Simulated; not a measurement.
Species: neutral fermium. Configuration: [Rn] 5f12 7s1 6f1 (not the ground configuration). All-electron calculation, scalar-relativistic Kohn-Sham, PBEsol, spin-unpolarised, spherical densities, point nucleus. Program: a radial shooting solver on a logarithmic mesh with Libxc functionals.

Unscreened Slater integrals over Kohn-Sham orbitals (eV).

integral        value
F0(6f,6f)      1.4272
F2(6f,6f)     0.82796
F4(6f,6f)     0.56384
F6(6f,6f)     0.42157
F0(6f,7s)      1.7486
G3(6f,7s)    0.013035
F0(6f,5f)      1.7504
F2(6f,5f)    0.017863
F4(6f,5f)   0.0013887
F6(6f,5f)  0.00057080
G0(6f,5f)  0.00090057
G2(6f,5f)  0.00078986
G4(6f,5f)  0.00056158
G6(6f,5f)  0.00042290
F0(6f,6p)      1.7501
F2(6f,6p)    0.032406
G2(6f,6p)  0.00034216
G4(6f,6p)  0.00029307
F0(7s,7s)      7.0502
F0(7s,5f)      8.9502
G3(7s,5f)     0.49162
F0(7s,6p)      8.6611
G1(7s,6p)     0.93194
F0(5f,5f)      22.393
F2(5f,5f)      10.928
F4(5f,5f)      7.0887
F6(5f,5f)      5.1906
F0(5f,6p)      17.381
F2(5f,6p)      7.4617
G2(5f,6p)      4.8519
G4(5f,6p)      3.5537
F0(6p,6p)      15.283
F2(6p,6p)      8.3091

Derived for the open shells (J is the average intra-shell exchange parameter used in DFT+U). 5f: F4/F2 = 0.649, F6/F2 = 0.475, J = (286 F2 + 195 F4 + 250 F6)/6435 = 0.9021 eV. 6f: F4/F2 = 0.681, F6/F2 = 0.509, J = (286 F2 + 195 F4 + 250 F6)/6435 = 0.07026 eV.

Cost: the run behind this took 0.26 s of wall time on one thread (processor not recorded).
